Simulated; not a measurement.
Reaction (ligand exchange at a Ge–F bond): `[F][Ge]1([F])[CH2][O]1` + H₂S → `[F][Ge]1([SH])[CH2][O]1` + H–F

Program: an electronic-structure code. Geometries: PBE0-D4/def2-TZVP. ΔE: electronic, gas phase. CBS: MP2 limit from def2 TZ/QZ plus the TZ coupled-cluster correction, frozen cores. This one scheme is used for every species. Functionals use def2-TZVPP. For Ge outer-core shells are correlated without core-valence functions, which leaves a few kJ/mol of doubt a bond. Scalar relativity is left out up to krypton. Each species was taken in one conformer, which may not be the lowest.

`[F][Ge]1([F])[CH2][O]1`:

Z-matrix (Å, degrees):
```
Ge
F 1 1.707
C 1 1.871 2 127.7
F 1 1.707 2 104.5 3 -176.6
O 1 1.782 2 115.8 3 54.8
H 3 1.089 1 120.0 2 -163.6
H 3 1.089 1 120.1 2 -12.2
```

H₂S:

```xyz
3

S     0.605   -0.007   -0.134
H    -0.165   -0.694    0.723
H    -0.440    0.701   -0.589
```

`[F][Ge]1([SH])[CH2][O]1`:

Z-matrix (Å, degrees):
```
Ge
S 1 2.178
C 1 1.882 2 133.9
F 1 1.724 2 105.6 3 175.8
O 1 1.798 2 117.9 3 -55.5
H 2 1.345 1 91.3 3 18.4
H 3 1.089 1 121.1 2 15.0
H 3 1.089 1 119.3 2 166.3
```

H–F:

```xyz
2

F     0.390    0.233   -0.074
H    -0.390   -0.233    0.074
```

```csv
level,ΔE (kJ/mol)
PBE-D4,-13.9
r2SCAN-D4,-5.0
PBE0-D4,-14.5
ωB97X-V,0.3
```

Task: What does CCSD(T)/CBS give? (Estimate.)

Result: the program gave: -11.9 kJ/mol. The listed levels differ from it by -2.0, 6.9, -2.6, 12.2 kJ/mol.

Largest T1 diagnostic among the species: 0.014.

The D4 term adds −7.1 kJ/mol with B3LYP and −3.9 kJ/mol with PBE0; it sums over pairs of atoms, weighted by their polarisabilities, and B3LYP, whose exchange is more repulsive, gets the larger term. In def2-TZVPP, CCSD(T) changes the Hartree–Fock value by −18.4 kJ/mol (the triples alone add −3.3 kJ/mol) and MP2 changes it by −24.6 kJ/mol.

B3LYP here is the variant with VWN-RPA as its local correlation; programs differ in this.

CCSD(T)/CBS has its own doubt, a few kJ/mol and more with outer-core shells, so smaller differences from it don't rank the levels.

Wall times of runs on species here (2 to 8 atoms): PBE-D4/def2-TZVPP single point (4 runs), 0.2 to 2.4 s each; PBE0-D4/def2-TZVPP single point (4 runs), 0.15 to 3 s each; r2SCAN-D4/def2-TZVPP single point (4 runs), 0.45 to 4.6 s each; wB97X-V/def2-TZVPP single point (4 runs), 0.4 to 7 s each; PBE0-D4/def2-TZVP relaxation (4 runs), 0.6 to 57 s each; CCSD(T)/def2-TZVPP single point (4 runs), 0.25 s to 2.4 min each. They ran on 2 to 4 threads of Arm Neoverse V1 (where recorded). Some hosts were shared, and the program was a development build.
